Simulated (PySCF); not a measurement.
Compound: C3H9BFN.
Structure used (PBE0-D3(BJ)/def2-SVP), in Å, numbered top down from 1:
```
atom  x, y, z in Å
B1     2.3419   -0.1244    0.0283
N2     1.0303   -0.0334    0.4788
C3    -0.1393    0.3539   -0.2821
C4    -0.9017    1.4914    0.3769
C5    -1.0256   -0.8668   -0.4942
F6    -2.1396   -0.5303   -1.2192
H7     2.5804    0.1451   -1.1271
H8     3.2038   -0.4670    0.8037
H9     0.8261   -0.2479    1.4507
H10    0.2131    0.6818   -1.2729
H11   -1.8039    1.7304   -0.2029
H12   -1.2194    1.2135    1.3960
H13   -0.2741    2.3913    0.4467
H14   -1.3504   -1.2776    0.4799
H15   -0.4659   -1.6490   -1.0338
```

Linear response at CAM-B3LYP/def2-SVPD (PySCF, frozen core in the response, non-relativistic). One conformer (not necessarily the lowest) at the PBE0-D3(BJ)/def2-SVP geometry, without solvent, vibrations or thermal averaging.

Static isotropic polarisability: 62.65 au (9.28 Å³), principal values 56.6, 57.9, 73.4 au.

(1) What is the polarisability at 1064 nm and at the sodium D line?

(2) What is the isotropic C6 coefficient between two such molecules, C6 = (3/π)∫α(iω)² dω?

(3) Which effective excitation energy ω̄ makes London's formula C6 = (3/4)α²ω̄ exact here?

(4) How many electrons N does the Slater–Kirkwood formula C6 = (3/4)·√N·α^(3/2) need to give this C6?

(5) What n − 1 at the D line would an ideal gas of it have at 273.15 K and 1 atm (2.6868 × 10¹⁹ cm⁻³), by n − 1 = 2π·N·α′?

(6) The lowest 6 singlets have (eV, f): 7.20, 0.001; 7.53, 0.047; 7.60, 0.265; 8.45, 0.017; 8.69, 0.007; 8.75, 0.054. What share of the static polarisability do they carry in the sum over states α = Σ f/ω²?

## Answers

(1) 63.11 au at 1064 nm (+0.7 %), 64.21 au at 589.3 nm (+2.5 %). The rise at 589.3 nm is 3.35 times that at 1064 nm; a pure ω² law gives 3.26. The lowest singlet lies at 172 nm, shorter than both wavelengths.

(2) 1715 au (Eh·bohr⁶) by a ten-point quadrature over imaginary frequencies, which is 1020 eV·Å⁶ or 98.9 J·nm⁶/mol.

(3) ω̄ = 4·C6/(3α²) = 0.583 Eh = 15.9 eV. A one-pole form α(ω) = α/(1 − ω²/ω̄²) fitted to the 1064 nm value gives 13.6 eV.

(4) N = (4·C6/3)²/α³ = 21.3; the species has 48 electrons in all.

(5) 16.06 × 10⁻⁴, a formal value whether or not that pressure can be reached.

(6) 4.78 au, 7.6 % of α; the largest term, 3.40 au, is that of the state at 7.60 eV. Their oscillator strengths add up to 0.39. Higher states carry the rest.

Cost: about 40 s of CPU time on one thread; the machine was shared, so the figure is rough. This is the whole response run at CAM-B3LYP/def2-SVPD, SCF included.
